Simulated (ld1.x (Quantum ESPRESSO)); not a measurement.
PBEsol RRKJ dataset for C (Z = 6), scalar-relativistic all-electron reference.

ld1.x (Quantum ESPRESSO) 7.5 input, shortened:

```
&input
   title='C', zed=6., rel=1, dft='PBESOL', iswitch=3,
   config='[He] 2s2 2p1 3d-2'
 /
 &inputp
   pseudotype=2, tm=.false., rho0=0.005, lloc=2,
   nlcc=.false.
 /
3
2S  1  0   2.00   0.00  0.80  0.80  0.0
2P  2  1   1.00   0.00  1.70  1.70  0.0
3D  3  2  -2.00   0.05  1.70  1.70  0.0
 &test
   configts(1)='2s2 2p1'
 /
```

All-electron outer shells of the reference configuration (PBEsol, scalar-relativistic, ld1.x):

| shell | level (eV) | outermost node (bohr) | outermost maximum (bohr) |
| --- | --- | --- | --- |
| 2s | -25.62 | 0.38 | 1.17 |
| 2p | -16.91 | – | 1.11 |

(1) Does the generator finish with these settings?

Results:

(1) No. ld1.x (Quantum ESPRESSO) 7.5 stopped with "compute_chi: n is too large": the Bessel-function wave could not be built (negative determinant in compute_phi), and the routine for χ then failed on it.

Timing: the run behind this lasted 0.07 s of wall time on one thread (processor not recorded).
